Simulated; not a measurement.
Question: These are the eigenvalues of the occupied orbitals of an atom or ion with whole-number occupations (hartree). All-electron calculation, scalar-relativistic Kohn-Sham, LB94 model potential, spin-polarised, spherical densities, finite nucleus; Fermi nuclear charge, rms radius of each element as measured or else 0.836 A^(1/3) + 0.57 fm. Program: a radial shooting solver on a logarithmic mesh with Libxc functionals.

| orbital | eigenvalue |
|---|---|
| 1s up | -4183.779 |
| 1s down | -4183.778 |
| 2s up | -798.0273 |
| 2s down | -798.0203 |
| 2p up | -669.8066 |
| 2p down | -669.7970 |
| 3s up | -217.2342 |
| 3s down | -217.2265 |
| 3p up | -181.5092 |
| 3p down | -181.5018 |
| 3d up | -149.9195 |
| 3d down | -149.9134 |
| 4s up | -70.70463 |
| 4s down | -70.69654 |
| 4p up | -58.99885 |
| 4p down | -58.99433 |
| 4d up | -47.00669 |
| 4d down | -47.00525 |
| 4f up | -34.25550 |
| 4f down | -34.25427 |
| 5s up | -30.83052 |
| 5s down | -30.82444 |
| 5p up | -26.77575 |
| 5p down | -26.75721 |

Which element is it, and in what charge state? The configuration may be excited. Open shells, if any, are filled with parallel spins first.

Answer: Z = 91, protactinium, charge +24: Pa24+ in [Kr] 4d10 4f14 5s2 5p5. The list shows which subshells hold electrons but not how many an open one holds; the 1s level, -4183.8 hartree, gives Z - s = 91.5 by -(Z - s)^2/2, which with screening and relativity narrows Z to a few neighbours, and the depths of the outer levels then fix element, charge and occupations together.

Timing: the run behind this needed 0.26 s (wall time) on one thread (processor not recorded).
